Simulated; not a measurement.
A rate constant, worked out

An elementary step of SiNH7O4, closed shell (SiH₄O₄ ([OH][Si]([OH])([OH])[OH]) + NH₃ → SiNH₅O₃ ([NH2][Si]([OH])([OH])[OH]) + H₂O; Si–O, H–N broken or loosened, Si–N, O–H formed or tightened). The start structure is the complex of the reactants, bound by 0.28 eV, and the electronic barrier above it is 1.469 eV by CCSD(T) at an estimated basis limit (MP2 extrapolated from triple and quadruple zeta, plus CCSD(T) − MP2 in triple zeta). Basis: def2-TZVPP and def2-QZVPP; cores frozen in the correlated methods. Extrapolation: Hartree–Fock as exp(−7.88 √X), correlation as X^−2.97. Harmonic wavenumbers at PBE0-D4/def2-TZVP, in cm⁻¹:

Start: 94, 190, 192, 281, 307, 311, 341, 367, 383, 407, 436, 449, 508, 708, 726, 736, 736, 829, 892, 929, 940, 959, 1019, 1233, 1641, 1641, 3508, 3639, 3640, 3903, 3920, 3920, 3924.

Saddle: 555i, 94, 175, 218, 227, 253, 318, 362, 369, 383, 448, 504, 581, 618, 660, 803, 818, 832, 866, 898, 936, 965, 1017, 1086, 1552, 1634, 2110, 3543, 3629, 3808, 3902, 3920, 3933.

Task: Work out the transition-state-theory rate constant at 300 K from these numbers alone (harmonic vibrations; rotation, path degeneracy and anharmonicity left out), and the Wigner tunnelling factor. Use 1 cm⁻¹ = 1.2398 × 10⁻⁴ eV and k_B = 8.617 × 10⁻⁵ eV/K.

Result: Zero-point energies, half the sums: start 43709/2 cm⁻¹ = 2.7096 eV; saddle, real modes only, 41462/2 cm⁻¹ = 2.5703 eV.
Barrier with zero-point energy: 1.469 + 2.5703 − 2.7096 = 1.3297 eV.
k_BT = 0.02585 eV, so the barrier is 51.44 k_BT.
Vibrational partition functions from the zero-point level, ln q = −Σ ln(1 − exp(−hν/k_BT)): start 4.133, saddle 4.077.
k = (k_BT/h) exp(ln q‡ − ln q) exp(−E0/k_BT), with log₁₀(k_BT/h in s⁻¹) = 12.80: log₁₀ k = 12.80 + (-0.056 − 51.44)/2.3026 = -9.56, so k ≈ 3 × 10^(-10) s⁻¹.
Wigner factor: 1 + (hν‡/k_BT)²/24 = 1 + (2.66)²/24 = 1.30. A change of 1 kcal/mol (0.043 eV) in the barrier would change k by a factor of 5.4 at this temperature.

The T1 diagnostic stays at or below 0.012.

Labels in which every atom is bracketed show which atoms are joined, not bond orders.

For scale, one of the runs: CCSD(T)/def2-TZVPP, 295 basis functions, launched by `dft run in.yaml --threads 8 --pin off --events-out ev --progress --plain --max-ram 19148MiB`. The run took 4.5 min on 8 CPU threads of an Intel Xeon (shared host), with 10 GiB of host memory at its peak.
